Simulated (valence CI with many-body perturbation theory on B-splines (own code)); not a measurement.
Values are calculated unless marked as measured or tabulated.
**Md30+ in three bases**

Method: valence CI with perturbative core correlation (CI+MBPT): three valence electrons over a frozen Dirac-Fock core [Xe] 4f14, radial functions for each j: 7 s, 7 p, 8 d, 6 f, 4 g, 1 h, with the one-electron correlation potential Σ1 (screened to all orders), the two-electron term Σ2, the three-electron term Σ3, Breit, model QED; selected single and double excitations, second order for the rest, scaled by the run's own slope (own B-spline code, finite nucleus).

The last digits are not significant, and no measured levels were compared; by estimate large intervals hold to a few tenths of a per cent, small ones and those within an open d or f shell to about a per cent. Only levels of the ground parity were solved; by the run's estimate the other parity begins above the list, which can be wrong where configurations are misplaced.

The reference run has the lowest level (5d3/2^3) J=3/2 and an ionisation energy of 921.752 eV. Its largest variational space holds 4709 state functions.

Levels are named by their leading jj configuration (3d3/2^4 stands for four electrons in 3d with j = 3/2), which in mixed levels can hold well under half, so a name can repeat and another be missing. Letters in brackets count levels of one name in rising energy.

Changed runs:
A. basis 6 s, 6 p, 5 d, 5 f, 1 g
B. basis 5 s, 5 p, 4 d, 4 f

Excitation energies of the reference run in cm⁻¹, and shifts in cm⁻¹:

```tsv
Level	Reference	A	B
(5d3/2^2 5d5/2) J=5/2 [a]	147814	-178	-553
(5d3/2^2 5d5/2) J=3/2	159630	-133	-123
(5d3/2^2 5d5/2) J=7/2	170680	-40	+170
(5d3/2^2 5d5/2) J=9/2	171240	-3.5	+364
(5d3/2^2 5d5/2) J=1/2	171316	-79	+189
(5d3/2^2 5d5/2) J=5/2 [b]	219934	+96	+892
(5d3/2 5d5/2^2) J=7/2 [a]	315276	-169	-398
(5d3/2 5d5/2^2) J=9/2	326377	-130	-103
(5d3/2 5d5/2^2) J=3/2 [a]	334740	-84	-47
(5d3/2 5d5/2^2) J=1/2	340972	-47	+373
(5d3/2 5d5/2^2) J=5/2 [a]	342856	-92	+187
(5d3/2 5d5/2^2) J=11/2	347023	-2.6	+652
Ionisation energy (eV)	921.752	-0.048	-0.127
```

Cost: 3 timed runs behind this took 54 to 64 s of wall time each, on one thread of Arm Neoverse V1. The hosts were shared with other jobs.
